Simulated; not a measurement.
Consider the ligand exchange at the Si–C bond: `C[SiH2]C(Cl)Cl` + `NCF` → `C[SiH2]NCF` + `ClCCl`.

Gas-phase electronic energies from the program, PBE0-D4/def2-TZVP geometries. CCSD(T)/CBS is the MP2 limit (def2-TZVPP, def2-QZVPP) plus CCSD(T) − MP2 in def2-TZVPP, frozen cores. This one scheme is used for every species. Functionals use def2-TZVPP. B3LYP here is the variant with VWN-RPA as its local correlation; programs differ in this. Each species was taken in one conformer, which may not be the lowest.

CCSD(T)/CBS gives -11.0 kcal/mol.

Another level gave -11.3 kcal/mol. Which?
A. B3LYP/def2-TZVPP
B. PBE0-D4/def2-TZVPP
C. CCSD(T)/def2-TZVPP
D. HF/def2-TZVPP

C. CCSD(T)/def2-TZVPP -11.3, B3LYP -12.4, PBE0-D4 -10.3, HF/def2-TZVPP -14.8 kcal/mol.

Largest T1 diagnostic among the species: 0.011.

In def2-TZVPP, CCSD(T) changes the Hartree–Fock value by +3.5 kcal/mol (the triples alone add +0.7 kcal/mol) and MP2 changes it by +3.7 kcal/mol. From PBE to PBE0 (25 % exact exchange), in def2-TZVPP and without D4, ΔE moves by −0.9 kcal/mol.

CCSD(T)/CBS has its own doubt, a few kJ/mol and more with outer-core shells, so smaller differences from it don't rank the levels.

Wall-clock times of runs on species here (5 to 13 atoms): PBE0-D4/def2-TZVPP single point (4 runs), 1.1 to 4.2 s each; CCSD(T)/def2-TZVPP single point (4 runs), 3.8 s to 4.9 min each. They ran on 2 to 4 threads of various Arm Neoverse processors. The hosts were shared, and the program was a development build.
